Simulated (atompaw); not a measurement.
# PBEsol PAW (atompaw) dataset for vanadium, scalar-relativistic all-electron reference.

```json
{
 "Element": "V",
 "Generator": "atompaw 4.2.0.5",
 "Type": "PAW",
 "Functional": "PBEsol",
 "Relativity": "scalar-relativistic",
 "Frozen core": "[Ar]",
 "Valence charge": "5",
 "Reference configuration": "3d3 4s1 4p0 (charge +1)",
 "Partial waves": "4s (bound): rc 3.00 bohr; 4s channel at 2.4 Ry: rc 3.00 bohr; 4p (bound, empty): rc 3.00 bohr; 4p channel at 3.85 Ry: rc 3.00 bohr; 3d (bound): rc 1.40 bohr; 3d channel at -0.2 Ry: rc 1.40 bohr; 4f channel at 0.3 Ry: rc 3.00 bohr; 4f channel at 2.7 Ry: rc 3.00 bohr",
 "Local potential": "troulliermartins scheme with l = 4 at 0 Ry, radius 2.15 bohr",
 "Core correction": "smooth core density matched at 1.70 bohr",
 "Augmentation charge": "sinc compensation charge, radius 2.75 bohr; PAW radius 3.00 bohr; waves and projectors: custom rrkj gramschmidtortho"
}
```

All-electron outer shells of the reference configuration (PBEsol, scalar-relativistic, ld1.x):

```
shell  level (eV)  outermost node (bohr)  outermost maximum (bohr)
   3p      -51.56                   0.35                      0.84
   3d      -12.65                      –                      0.90
   4s      -10.90                   1.17                      2.59
   4p       -6.81                   1.29                      3.16
```

Estimate the cutoffs (Ry, on a coarse ladder) from which the occupation-weighted sum of valence levels, in a spherical-Bessel basis at the reference potential, stays within 10 and 1 mRy of its value at 400 Ry.

50 Ry and 80 Ry.

Does the potential have ghost states?

No extra level below or beside the all-electron valence levels (s, p, d, f tested).

Is the overlap operator S = 1 + Σ q|β⟩⟨β| positive definite (Bessel basis up to 400 Ry)?

Yes: its lowest eigenvalue is 0.27 (p channel).

Which valence shell sets the plane-wave cutoff?

3d: its level needs 55 Ry to come within 1 mRy, against 6 Ry for 4s.

The atompaw run behind this took 1.7 s on one thread (processor not recorded).
